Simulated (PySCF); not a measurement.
## Finite-field polarisability of Ti⁺ (titanium, charge +1)

[Ar] 3d2 4s1, high-spin 4F determinant. Computed with PySCF 2.14 in def2-QZVPPD, with no relativity, point nucleus. Frozen: [Ar]. Energy changes in a uniform field (μhartree):

```csv
axis,F (au),HF,MP2,CCSD,CCSD(T)
x,0.0018,-104.522,-99.243,-99.173,-99.144
x,0.0036,-418.107,-397.112,-397.031,-396.940
y,0.0018,-104.522,-99.243,-99.173,-99.144
y,0.0036,-418.107,-397.112,-397.031,-396.940
z,0.0018,-104.496,-99.213,-99.124,-99.093
z,0.0036,-417.707,-396.643,-396.272,-396.150
```

Q: Derive α along x at CCSD(T) from the two fields.

A: With ΔE = −αF²/2 − γF⁴/24, α = −(16 ΔE(F) − ΔE(2F))/(6F²) = 61.18 bohr³.

Q: And the mean polarisability at each level?

A: HF 64.52, MP2 61.25, CCSD 61.20, CCSD(T) 61.18 bohr³.
